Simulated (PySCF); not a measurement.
# Ac(82+): ionisation energy

Ac(82+) [He] 2s2 2p3 (4S) → Ac(83+) [He] 2s2 2p2 (3P), as a difference of total energies. All numbers are calculated (PySCF 2.14, scalar relativity by spin-free X2C-1e, in an even-tempered Gaussian basis (15 s from 70 bohr⁻², ratio 2.5; 11 p from 91 bohr⁻², ratio 2.5; 5 d from 330 bohr⁻², ratio 2.7; 4 f from 500 bohr⁻², ratio 2.7)). Correlated levels: nothing frozen; virtual orbitals above 40 to 60 times the deepest correlated orbital energy dropped. The calculations carry no spin-orbit coupling.

| method | ionisation energy (eV) |
| --- | --- |
| UHF | 25857.5 |
| LDA | 25846.0 |
| PBE | 25849.7 |
| PBE0 | 25852.0 |
| r2SCAN | 25858.3 |
| MN15 | 25863.7 |
| M06-L | 25857.3 |
| MP2 (all electrons) | 25858.0 |
| SCS-MP2 (all electrons) | 25857.5 |

Spin-orbit coupling is strong in these open shells (close to jj coupling). The scalar numbers leave it out and a first-order estimate fails, so it can dominate the gap to the real levels.

For this ion Breit and QED terms and the two-electron picture change, all absent here, outweigh the differences among the correlated methods.

For comparison: 24760 ± 170 eV (theoretical estimate listed by NIST; NIST Atomic Spectra Database, ionization energies).
